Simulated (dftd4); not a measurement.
C$_{6}$H$_{5}$O, charge -1, singlet, at a GFN2-xTB geometry (a state made from the parent by changing its charge); D4 for tpssh (dftd4).

Input for dftd4:
```
$ dftd4 mol.xyz --func tpssh --charge -1 --json dftd4.json --noedisp

# file mol.xyz
12

O      2.18772998     0.77056568     0.14399269
C      1.00035485     0.35234655     0.06584167
C     -0.04515596     1.09306027    -0.57422134
C     -1.33445772     0.62980775    -0.65437662
C     -1.69626729    -0.59746192    -0.11164545
C     -0.71393632    -1.35129632     0.51955478
C      0.58051804    -0.90449420     0.60945797
H      0.21270579     2.05532444    -1.00614464
H     -2.09237270     1.23364712    -1.15282369
H     -2.71799632    -0.95733692    -0.17889393
H     -0.98055295    -2.31599781     0.95056891
H      1.33004280    -1.51193511     1.10768575
```

Output, abridged:

```
                    ____  _____ _____     ____  _  _
      -------------|  _ \|  ___|_   _|---|  _ \| || |------------
     |             | | | | |_    | | ___ | | | | || |_           |
     |             | |_| |  _|   | ||___|| |_| |__   _|          |
     |             |____/|_|     |_|     |____/   |_|            |
     |             ===================================           |
     |            E. Caldeweyher, S. Ehlert & S. Grimme          |
     |          Mulliken Center for Theoretical Chemistry        |
     |                    University of Bonn                     |
      -----------------------------------------------------------

Rational (Becke-Johnson) damping: tpssh-D4-ATM
---------------------
  s6         1.0000
  s8         1.8590
  s9         1.0000
  a1         0.4429
  a2         4.6023
 alp        16.0000
--------------------

Dispersion energy:      -1.5911368303395E-02 Eh

[Info] JSON dump of results written to 'dftd4.json'
```
